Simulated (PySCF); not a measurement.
# AtF⁺: frontier orbitals

LC-ωPBE at R = 1.990 Å; PySCF, scalar-relativistic core potentials, basis sets At cc-pVDZ-PP with ECP60, F cc-pVDZ. State: ²Π (doublet), unpaired electrons π ↑. Only the outer orbitals are listed, counted within each symmetry, core potentials removing the inner ones.

```csv
spin,orbital,occ.,ε (eV),on At (%),main shells (%)
α,5σ,1,-41.99,10,88 F s
α,6σ,1,-33.68,90,89 At s
α,7σ,1,-22.52,31,"66 F p, 27 At p"
α,3π,1,-22.08,24,"76 F p, 23 At p"
α,3π,1,-21.62,16,"84 F p, 15 At p"
α,4π,1,-19.02,78,"77 At p, 22 F p"
α,4π,1,-17.96,85,"85 At p, 15 F p"
α,8σ,0,-8.52,77,"71 At p, 23 F p"
α,9σ,0,2.63,100,"91 At s, 9 At d"
α,5π,0,4.68,99,"51 At d, 48 At p"
β,5σ,1,-41.83,10,88 F s
β,6σ,1,-32.56,90,90 At s
β,7σ,1,-22.40,29,"68 F p, 25 At p"
β,3π,1,-21.53,15,"85 F p, 14 At p"
β,3π,1,-21.12,11,"89 F p, 9 At p"
β,4π,1,-17.64,87,"86 At p, 13 F p"
β,4π,0,-10.38,91,"91 At p, 9 F p"
β,8σ,0,-8.20,79,"73 At p, 21 F p"
β,9σ,0,3.19,101,95 At s
```

Which are the highest filled and the lowest empty level, where do they sit, and how wide is the gap?

Highest filled β 4π at -17.64 eV (in %: 86 At p, 13 F p); lowest empty β 4π at -10.38 eV (in %: 91 At p, 9 F p); the gap at LC-ωPBE is 7.26 eV. Both belong to one degenerate shell, split only by its one-sided filling, so this is no excitation gap.

```json
{
 "bond order (Mayer)": "1.10",
 "⟨S²⟩": "0.753",
 "charge on At (Mulliken, basis-dependent)": "1.26",
 "charge on At (Löwdin, basis-dependent)": "1.28",
 "dipole moment (positive dipole points towards F; it is taken about the centre of mass and depends on that origin)": "-2.65 D"
}
```

Shares are Mulliken populations and can fall outside 0 to 100 %.

These are scalar-relativistic numbers at best; spin–orbit coupling would shift them, the dissociation energy most. The state is the lowest determinant that a PBE0 search found; another state may lie lower at other levels.
